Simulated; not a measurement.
At41+, configuration [Kr] 4d8.

Calculated with a radial shooting solver on a logarithmic mesh with Libxc functionals: non-relativistic Kohn-Sham, PBE, spin-polarised, spherical densities, point nucleus; open shells are filled with parallel spins first (spin-orbit coupling, left out, can overturn this in heavy ions); relativity is left out, which matters for an element this heavy.

Energy parts (eV):
| part | energy |
|---|---|
| total | -550565.55 |
| kinetic | 550495.47 |
| electron-nucleus | -1223369.55 |
| Hartree | 130740.51 |
| exchange-correlation | -8431.97 |

Orbitals (lengths in bohr, moments of r in powers of bohr; <r^-3> diverges for s and p1/2; r(max) is where P^2 peaks):
| orbital | occ. | eigenvalue (eV) | <r^-3> | r(max) | <r^4> | <r^2> |
|---|---|---|---|---|---|---|
| 1s up | 1 | -86953.84 | - | 0.01182 | 4.514e-07 | 0.0004234 |
| 1s down | 1 | -86953.79 | - | 0.01182 | 4.514e-07 | 0.0004234 |
| 2s up | 1 | -16285.18 | - | 0.06409 | 0.00007161 | 0.006544 |
| 2s down | 1 | -16282.37 | - | 0.06409 | 0.00007162 | 0.006544 |
| 2p up | 3 | -15768.92 | 21940 | 0.04966 | 0.00004464 | 0.004817 |
| 2p down | 3 | -15766.76 | 21950 | 0.04966 | 0.00004463 | 0.004817 |
| 3s up | 1 | -5279.470 | - | 0.1734 | 0.002256 | 0.03915 |
| 3s down | 1 | -5278.030 | - | 0.1734 | 0.002252 | 0.03912 |
| 3p up | 3 | -5037.764 | 4980 | 0.1628 | 0.001967 | 0.03582 |
| 3p down | 3 | -5036.343 | 4981 | 0.1628 | 0.001963 | 0.03580 |
| 3d up | 5 | -4590.418 | 892.7 | 0.1274 | 0.001269 | 0.02728 |
| 3d down | 5 | -4588.332 | 892.5 | 0.1274 | 0.001267 | 0.02727 |
| 4s up | 1 | -2362.970 | - | 0.3650 | 0.03331 | 0.1553 |
| 4s down | 1 | -2357.759 | - | 0.3650 | 0.03339 | 0.1554 |
| 4p up | 3 | -2253.866 | 1541 | 0.3603 | 0.03304 | 0.1534 |
| 4p down | 3 | -2248.594 | 1538 | 0.3603 | 0.03313 | 0.1536 |
| 4d up | 5 | -2057.421 | 264.4 | 0.3438 | 0.03100 | 0.1457 |
| 4d down | 3 | -2051.988 | 264.1 | 0.3439 | 0.03110 | 0.1459 |

The highest occupied level is 4d down at -2052.0 eV. Spin moment in Bohr magnetons: 2. The spin density at the nucleus is -2.492 e/bohr^3 (1s -0.500, 2s -2.639, 3s -3.014, 4s 3.661). The density falls to 0.001 e/bohr^3 at r = 1.00 bohr. Summed over all electrons, <r^2> = 3.007 bohr^2, which gives a Langevin (diamagnetic) susceptibility term of -2.38 x 10^-6 cm^3/mol. For comparison, the ionisation energy in NIST's Atomic Spectra Database is 2071 eV (theoretical). In exact Kohn-Sham theory the highest level is minus the ionisation energy, but local and semilocal functionals leave it too shallow, through self-interaction and a potential that decays too fast; potentials with the right tail come closer. Virial ratio -V/T = 2.00013.

Run time: the run behind this took 0.19 s on one thread (processor not recorded).
